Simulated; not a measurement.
Hs2+, configuration [Rn] 5f14 6d5 7s0.5 6f0.5 (fractional occupations, a model configuration).

Method: non-relativistic Kohn-Sham, PBE, spin-polarised, spherical densities, point nucleus; open shells are filled with parallel spins first (spin-orbit coupling, left out, can overturn this in heavy ions); relativity is left out, which matters for an element this heavy; computed with a radial shooting solver on a logarithmic mesh with Libxc functionals.

Energy parts (eV):
part                       energy
total                 -1022007.59
kinetic                1021835.45
electron-nucleus      -2421719.91
Hartree                 393278.87
exchange-correlation    -15402.00

Orbitals (lengths in bohr, moments of r in powers of bohr; <r^-3> diverges for s and p1/2; r(90%) holds 90 % of the orbital's charge):
orbital  occ.  eigenvalue (eV)       <r^4>      <r>  <r^-3>  r(90%)
1s up       1        -140171.0   1.716e-07  0.01399       -  0.0248
1s down     1        -140171.0   1.716e-07  0.01399       -  0.0248
2s up       1        -25134.03  0.00002616  0.05819       -  0.0890
2s down     1        -25133.84  0.00002616  0.05819       -  0.0890
2p up       3        -24447.90  0.00001607  0.04898   46410  0.0788
2p down     3        -24447.74  0.00001607  0.04898   46410  0.0788
3s up       1        -6696.042   0.0008005   0.1431       -   0.208
3s down     1        -6695.967   0.0008005   0.1431       -   0.208
3p up       3        -6348.163   0.0006832   0.1352   10870   0.201
3p down     3        -6348.094   0.0006832   0.1352   10870   0.201
3d up       5        -5697.863   0.0004215   0.1164    2013   0.179
3d down     5        -5697.745   0.0004215   0.1164    2013   0.179
4s up       1        -1857.045     0.01378   0.2970       -   0.421
4s down     1        -1856.933     0.01377   0.2970       -   0.421
4p up       3        -1687.318     0.01370   0.2941    3035   0.421
4p down     3        -1687.196     0.01370   0.2941    3035   0.421
4d up       5        -1368.474     0.01311   0.2857   527.3   0.419
4d down     5        -1368.323     0.01311   0.2857   527.3   0.419
4f up       7        -919.8120     0.01087   0.2646   147.6   0.401
4f down     7        -919.6682     0.01087   0.2646   147.6   0.401
5s up       1        -448.8991      0.2043   0.5867       -   0.823
5s down     1        -448.6273      0.2042   0.5868       -   0.823
5p up       3        -376.1921      0.2328   0.6025   827.0   0.852
5p down     3        -375.9236      0.2325   0.6025   826.6   0.852
5d up       5        -244.8674      0.3196   0.6420   126.7   0.925
5d down     5        -244.5754      0.3180   0.6417   126.7   0.924
5f up       7         -80.4390      0.7941   0.7638   24.98    1.16
5f down     7         -79.8806      0.7642   0.7593   25.18    1.15
6s up       1         -84.4380       4.553    1.269       -    1.79
6s down     1         -81.8604       4.403    1.258       -    1.78
6p up       3         -62.0217       6.752    1.389   142.9    1.98
6p down     3         -59.0561       6.554    1.376   148.2    1.97
6d up       5         -28.0171       21.81    1.804   13.65    2.67
6d down     0         -24.5196       22.55    1.808   13.94    2.69
6f up     0.5          -6.1825        1368    4.948  0.2329    7.64
7s up     0.5         -19.7251       142.6    2.995       -    4.26
7p up       0         -14.6723       270.5    3.499   19.81    5.01
7d up       0          -8.2220        1216    5.084   1.591    7.32

The highest occupied level is 6f up at -6.182 eV. The configuration is held as typed, so some empty levels lie below it. Virial ratio -V/T = 2.00017. The spin density at the nucleus is 8.65 e/bohr^3 (1s -0.02, 2s -0.16, 3s -0.22, 4s 0.00, 5s 0.55, 6s -5.69, 7s 14.19).

Cost: the calculation behind this took 0.43 s on one thread (processor not recorded).
